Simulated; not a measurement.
## Worked example: the barrier

An elementary step of CH5ClO2Si, closed shell (CH₅ClO₂Si ([CH3][O][SiH]([OH])[Cl]) → CH₃ClOSi ([Cl][SiH]1[CH2][O]1) + H₂O; bonds formed: Si1–C4, O2–H5; bonds broken: Si1–O2, C4–H5). “Start” is the structure reached by relaxing down from the saddle towards the reactants; PBE0-D4/def2-TZVP structures. The saddle:

| atom | x (Å) | y (Å) | z (Å) |
| --- | --- | --- | --- |
| Si1 | -0.3080 | 0.7559 | 0.2318 |
| O2 | 1.3969 | 0.1397 | 0.6158 |
| O3 | -1.0920 | 0.1851 | -1.0700 |
| C4 | -0.6887 | -1.0710 | -0.3588 |
| H5 | 0.9312 | -0.7587 | 0.3305 |
| H6 | -0.9770 | 0.9387 | 1.5254 |
| Cl7 | 0.3574 | 2.6618 | -0.2937 |
| H8 | 2.1156 | 0.4552 | 0.0496 |
| H9 | -1.5622 | -1.5862 | 0.0414 |
| H10 | -0.1732 | -1.7204 | -1.0721 |

Basis: def2-TZVPP and def2-QZVPP; cores frozen in the correlated methods.

Energies in eV:

| quantity | saddle | start |
| --- | --- | --- |
| Hartree–Fock, triple zeta (X = 3) | -25552.58934 | -25556.95736 |
| Hartree–Fock, quadruple zeta (X = 4) | -25553.44210 | -25557.82144 |
| MP2 correlation, X = 3 | -26.90824 | -26.02198 |
| MP2 correlation, X = 4 | -29.09863 | -28.19914 |
| CCSD(T) correlation, X = 3 | -28.95480 | -28.12324 |

**Question.** Work out the barrier at the basis limit: extrapolate Hartree–Fock as E(X) = E∞ + A exp(−7.88 √X) and the MP2 correlation as E(X) = E∞ + B X^−2.97 (the exponents that Neese and Valeev fitted for def2-TZVPP and QZVPP), then add CCSD(T) − MP2 in triple zeta.

**Answer.** Each step is linear, so take the differences first (saddle − start): Hartree–Fock 4.36802 (X = 3) and 4.37934 (X = 4); MP2 correlation -0.88626 and -0.89949; CCSD(T) correlation -0.83156.
Two points give E∞ = E(4) + w [E(4) − E(3)], with w = 1/(exp(7.88 (2 − √3)) − 1) = 0.1377 for Hartree–Fock and w = 1/((4/3)^2.97 − 1) = 0.7407 for the correlation.
Hartree–Fock: 4.37934 + 0.1377 × 0.01132 = 4.3809 eV.
MP2 correlation: -0.89949 + 0.7407 × (-0.01323) = -0.9093 eV.
CCSD(T) − MP2: -0.83156 − (-0.88626) = 0.0547 eV.
Sum: 4.3809 + (-0.9093) + 0.0547 = 3.5263 eV, or 81.32 kcal/mol. Plain CCSD(T) in triple zeta gives 3.5365 eV, so the larger basis shifts the result by -0.0102 eV.

The T1 diagnostic stays at or below 0.013.

Labels in which every atom is bracketed show which atoms are joined, not bond orders.

For scale, one of the runs: CCSD(T)/def2-TZVPP, 247 basis functions, launched by `dft run in.yaml --threads 4 --pin off --events-out ev --progress --plain --max-ram 9574MiB`. Time: 2.6 min of wall clock on 4 CPU threads of an Arm Neoverse V1; the host was shared. Peak host memory: 5.1 GiB.
